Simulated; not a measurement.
Values are calculated unless marked as measured or tabulated.
Charge is removed step by step from the 6p down level of Rn, starting from [Hg] 6p(up 3, down 3). Code: a radial shooting solver on a logarithmic mesh with Libxc functionals. Model: scalar-relativistic Kohn-Sham, PBEsol, spin-polarised, spherical densities, finite nucleus; Fermi nuclear charge, rms radius 5.6915 fm.

removed (e)  E - E(0) (eV)  eigenvalue (eV)  E minus straight line (eV)
0                    0.000           -7.741                       0.000
0.25                 2.171           -9.644                      -0.735
0.5                  4.824          -11.599                      -0.988
0.75                 7.971          -13.601                      -0.747
1                   11.624          -15.644                       0.000

Removing the whole electron costs 11.624 eV by Delta-SCF, against 7.741 eV from minus the eigenvalue at the starting occupation. Slater's transition state (half an electron removed) gives 11.599 eV. Integrating minus the eigenvalue over the occupation (Janak's theorem) gives 11.630 eV. In this scalar-relativistic scheme the density is built from large components alone, so the theorem holds only approximately. The mean slope of the eigenvalue, de/dn, is 7.90 eV per electron. Ionisation energy of Rn in the NIST Atomic Spectra Database: 10.749 eV (measured).

Beside tabulated values, note that scalar-relativistic runs lack spin-orbit coupling.

Run times: 5 timed runs behind this needed 0.3 to 0.32 s of wall time each (median 0.31 s), on one thread (processor not recorded).
